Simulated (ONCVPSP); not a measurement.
thorium (Th), ONCV: configuration errors across variants

ONCVPSP 4.0.1 input, shortened (lines: element, Z, core and valence counts, functional; n l f; lmax; l rc ep ncon nbas qcut; lloc lpopt rc5 dvloc0; l nproj debl; icmod fcfact rcfact), Wu-Cohen, scalar-relativistic:

```
  Th 90.00   13    5  -118130      upf
    1    0    2.00
    2    0    2.00
    2    1    6.00
    3    0    2.00
    3    1    6.00
    3    2   10.00
    4    0    2.00
    4    1    6.00
    4    2   10.00
    4    3   14.00
    5    0    2.00
    5    1    6.00
    5    2   10.00
    6    0    2.00
    6    1    6.00
    6    2    2.00
    7    0    1.50
    7    1    0.50
    3
    0    2.25    0.00    4    8    4.50
    1    3.30    0.00    4    7    4.40
    2    4.00    0.00    3    8    4.50
    3    3.45    0.22    5    9    3.70
    4    1    1.75   -1.00
    0    2    2.80
    1    2    1.60
    2    2    1.30
    3    2    2.70
    3    1.75    1.15
```

In the f channel the program set the typed energies aside and used -0.164, 2.536 Ha.

All-electron excitation energies from the reference (eV): (1) 6s2 6p6 6d2 7s2 7p0 -1.645; (2) 6s2 6p6 6d2 7s1 7p0 5.290; (3) 6s2 6p6 6d2 7s0 7p0 17.465; (4) 6s2 6p6 6d1 7s2 7p1 0.670.

Errors AE − PS in meV (a dash: test not solved or not reliable):

| change | (1) | (2) | (3) | (4) | bound ghosts | GHOST(+) flags above zero |
| --- | --- | --- | --- | --- | --- | --- |
| base | 0.0 | -2.7 | -12 | -1.7 | none | s |
| core correction Teter function, fcfact 1.75, rcfact 1.76 | +0.2 | -1.9 | -3.8 | -7.9 | none | s |
| d: debl 3.4 | 0.0 | -2.6 | -11 | -1.4 | none | s |
| local potential polynomial inside 1.75 bohr (lpopt 1, dvloc0 4 Ha) | 0.0 | -2.8 | -12 | -1.8 | none | s |
| local potential polynomial inside 1.40 bohr (lpopt 4, dvloc0 0 Ha) | 0.0 | -2.7 | -12 | -1.5 | none | s, p |
| d: rc 5.84 | -0.9 | -2.7 | -48 | +29 | none | s, d |

(1) Give the same row for: s: rc 1.84.

Results:

(1) 0.0, -2.6, -9.7, -0.6; bound ghosts: none; GHOST(+) flags above zero: s.

Run times: 7 timed runs behind this needed 8.5 to 9.3 s of wall time each (median 8.6 s), on one thread (processor not recorded).
